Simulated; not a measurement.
## Isomers

Structures of CH₅B₂N, singlet, relaxed at PBE0-D4/def2-TZVP (vibrations not checked; lower isomers may exist, and structures with a doubtful reference or unclear bonds are left out). Basis: def2-TZVPP; cores frozen in the correlated methods. B3LYP uses VWN-RPA correlation.

Question: Rank them by CCSD(T) energy, lowest first, and give each one's height above the lowest. Links in brackets join atoms within 1.22 times the sum of their covalent radii (1.1 for two metals). (An estimate is asked for; the value comes from the calculation.)
A.
CH₅B₂N ([BH2][BH][CH][NH])
```
9
angstrom
B 0.2198 -1.5566 -0.2487
C 0.1310 1.1419 0.5125
B 0.4579 0.0338 -0.5396
N -1.0430 1.5269 0.8223
H -1.7577 0.9773 0.3383
H 0.9578 1.6772 0.9992
H 0.8812 0.4155 -1.5989
H 1.1052 -2.2602 0.1497
H -0.8457 -2.0829 -0.4121
```
B.
CH₅B₂N ([CH2][N]1[BH]2[H][BH]21)
```
9
angstrom
C -0.1249 0.8314 -0.7544
N -0.0645 -0.1790 0.0326
B 0.0866 -1.6255 0.1190
B -0.5319 -0.7523 1.2878
H 0.2074 0.7383 -1.7814
H -0.5251 1.7727 -0.3969
H 0.4185 -1.6671 1.3999
H 0.5207 -2.5124 -0.5296
H -0.9850 -0.3866 2.3156
```
C.
CH₅B₂N ([BH][B][NH][CH3])
```
9
angstrom
C 0.0754 1.3656 -0.8013
N 0.8114 0.2312 -0.2711
B -0.2731 -2.3386 0.3843
B 0.3071 -0.9897 0.0425
H 0.4688 1.6616 -1.7779
H -0.9703 1.0837 -0.9109
H 0.1443 2.2231 -0.1261
H -0.7157 -3.3949 0.6538
H 1.7972 0.4159 -0.1384
```
D.
CH₅B₂N ([BH]1[BH]2[NH2][CH]12)
```
9
angstrom
B -0.9181 0.3056 0.1954
C 0.7465 0.1244 -0.2452
B 0.3332 1.1460 0.7362
N -0.1481 -1.0347 -0.0111
H -1.9275 0.4411 -0.4281
H 0.7722 2.2058 1.0361
H 1.3573 0.0540 -1.1412
H -0.3852 -1.6052 -0.8175
H 0.1009 -1.6102 0.7801
```

Answer: By the calculation: B (0.00 kcal/mol), D (1.78 kcal/mol), A (18.32 kcal/mol), C (25.11 kcal/mol). Heights count from the lowest.

Question: Do PBE-D4, r2SCAN-D4, PBE0-D4, B3LYP-D4, wB97M-V, HF, MP2 give the same order? (Judge from chemistry; the calculation decides.)

Answer: Computed: Lowest first: HF D < A < B < C. The others agree with CCSD(T).

The T1 diagnostic stays at or below 0.018. The restricted Hartree–Fock reference is unstable towards an unrestricted one at one or more of these structures.

For scale, one of the runs: CCSD(T)/def2-TZVPP, 194 basis functions, launched by `dft run in.yaml --threads 2 --pin off --events-out ev --progress --plain --max-ram 4352MiB`. Time: 55 s of wall clock on 2 CPU threads of an Intel Xeon Platinum 8259CL; the host was shared. Peak host memory: 2.3 GiB.
